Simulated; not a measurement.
Consider the substitution at a C–C bond: `CC1=C(C)CCC1` + `[SH][GeH]` → `C[S][GeH]` + `CC1=CCCC1`.

Program: an electronic-structure code. Geometries: PBE0-D4/def2-TZVP. ΔE: electronic, gas phase. CCSD(T)/CBS adds triple-zeta CCSD(T) − MP2 to the extrapolated MP2 energy (def2 sets, frozen cores). DFT in def2-TZVPP. For Ge outer-core shells are correlated without core-valence functions, which leaves a few kJ/mol of doubt a bond. Scalar relativity is left out up to krypton.

| level | ΔE (eV) |
| --- | --- |
| PBE-QIDH | 0.15 |
| CCSD(T)/def2-TZVPP | 0.17 |

Task: What does CCSD(T)/CBS give? (Best estimate.)

Result: Computed: +0.12 eV. The listed levels differ from it by 0.03, 0.05 eV.

Largest T1 diagnostic among the species: 0.015.

At CCSD(T), def2-SVP lies +0.16 eV from the extrapolated value and def2-TZVPP +0.04 eV. Leaving LDA and LC-ωPBE aside and taking each functional with its dispersion term where it has one, the values, not all of them listed here, spread over 0.05 eV, from PBE-D4 to CAM-B3LYP-D4. LDA lies +0.08 eV from PBE without D4.

CCSD(T)/CBS has its own doubt, a few kJ/mol and more with outer-core shells, so smaller differences from it don't rank the levels.

Wall-clock times of runs on species here: PBE0-D4/def2-TZVP vibrational analysis (3 runs), 21 s to 3.8 min each. They ran on 2 to 4 threads of AMD EPYC 7R13 or Arm Neoverse V2 (where recorded), plus one NVIDIA H100 GPU for one of the runs. Some shared hosts and GPUs; development build.
